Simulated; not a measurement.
Reactions of C$_{3}$H$_{5}$FSi (`FCC#C[SiH3]`).

Calculated with an electronic-structure code (gas phase, PBE0-D4/def2-TZVP geometries, no zero-point term in ΔE). CCSD(T)/CBS adds triple-zeta CCSD(T) − MP2 to the extrapolated MP2 energy (def2 sets, frozen cores). This one scheme is used for every species, atoms too. For atomizations the MP2-based limit and the directly extrapolated one differ by several kJ/mol either way, and by 10 to 25 for some Ge, Se and Sn compounds, so smaller differences from it don't rank the levels. No spin–orbit coupling; open shells (•) take unrestricted orbitals. Spin–orbit coupling would lower the free atoms: a little for C, F, Si. Bonds to Br, Ge are less sure, by a few kJ/mol each and by 10 to 20 or more in all where they break to atoms, as the def2 sets lack core-valence functions. Scalar relativity is left out up to krypton. One conformer a species, not always the lowest.

Problem. Order these by ΔE at CCSD(T)/CBS, lowest first. (Estimate.)
A. `FCC#C[SiH3]` + H₂ → `CC#C[SiH3]` + H–F
B. `FCC#C[SiH3]` + `[CH3][Ge]([CH3])([F])[Cl]` → `[CH3][Ge]([F])([SiH3])[Cl]` + `CC#CCF`
C. `FCC#C[SiH3]` → `C#CC(F)[SiH3]`
D. `FCC#C[SiH3]` + `CBS` → `CBSCF` + `C#C[SiH3]`
E. `FCC#C[SiH3]` → `FC1C=C[SiH2]1`
F. `FCC#C[SiH3]` → `FCC1=C[SiH2]1`
G. `FCC#C[SiH3]` → 3 C• + F• + 5 H• + Si•
H. `FCC#C[SiH3]` + `C[SiH](Cl)Br` → `[SiH3][SiH](Cl)Br` + `CC#CCF`

Solution. A (-127.9 kJ/mol), E (-36.1 kJ/mol), D (+16.2 kJ/mol), F (+27.9 kJ/mol), B (+46.1 kJ/mol), C (+55.2 kJ/mol), H (+68.6 kJ/mol), G (+3870.4 kJ/mol).

Largest T1 diagnostic: 0.013, for `C#C[SiH3]`.

Wall times of runs on species here (2 to 11 atoms): PBE0-D4/def2-TZVP relaxation (15 runs), 0.15 to 39 s each on 2 to 4 threads, plus one NVIDIA H100 GPU for 2 of the runs; PBE0-D4/def2-TZVP vibrational analysis (12 runs), 0.15 s to 4.5 min each on 2 to 4 threads, plus one NVIDIA H100 GPU for one of the runs. They ran on various AMD EPYC, Arm Neoverse and Intel Xeon processors (where recorded). Some hosts and some GPUs were shared with other jobs. The program was a development build.
